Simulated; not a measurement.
Values are calculated unless marked as measured or tabulated.
Species: Md2+. Configuration: [Xe] 4f14 5d10 5f13 6s1.75 6p6 6d0.25 (fractional occupations, a model configuration). Level of theory: scalar-relativistic Kohn-Sham, BLYP, spin-unpolarised, spherical densities, finite nucleus; Fermi nuclear charge, rms radius 5.89 fm (estimated from 0.836 A^(1/3) + 0.57 fm) (a radial shooting solver on a logarithmic mesh with Libxc functionals).

Unscreened Slater integrals over Kohn-Sham orbitals (hartree).

integral      value
F0(6d,6d)   0.34371
F2(6d,6d)   0.17924
F4(6d,6d)   0.11757
F0(6d,5f)   0.43456
F2(6d,5f)   0.12339
F4(6d,5f)  0.061906
G1(6d,5f)  0.065763
G3(6d,5f)  0.048591
G5(6d,5f)  0.036343
F0(6d,6p)   0.41307
F2(6d,6p)   0.18331
G1(6d,6p)   0.19271
G3(6d,6p)   0.11942
F0(6d,6s)   0.43032
G2(6d,6s)  0.082446
F0(5f,5f)   0.85527
F2(5f,5f)   0.41925
F4(5f,5f)   0.27257
F6(5f,5f)   0.19980
F0(5f,6p)   0.65618
F2(5f,6p)   0.28000
G2(5f,6p)   0.17860
G4(5f,6p)   0.13150
F0(5f,6s)   0.77586
G3(5f,6s)   0.23579
F0(6p,6p)   0.57420
F2(6p,6p)   0.31271
F0(6p,6s)   0.63580
G1(6p,6s)   0.38211
F0(6s,6s)   0.73297

Derived for the open shells (J is the average intra-shell exchange parameter used in DFT+U). 5f: F4/F2 = 0.650, F6/F2 = 0.477, J = (286 F2 + 195 F4 + 250 F6)/6435 = 0.03466 hartree. 6d: Racah B = F2/49 - 5 F4/441 = 0.002325 hartree, C = 35 F4/441 = 0.009331 hartree, C/B = 4.01, F4/F2 = 0.656, J = (F2 + F4)/14 = 0.02120 hartree.

Run time: the calculation behind this took 0.18 s on one thread (processor not recorded).
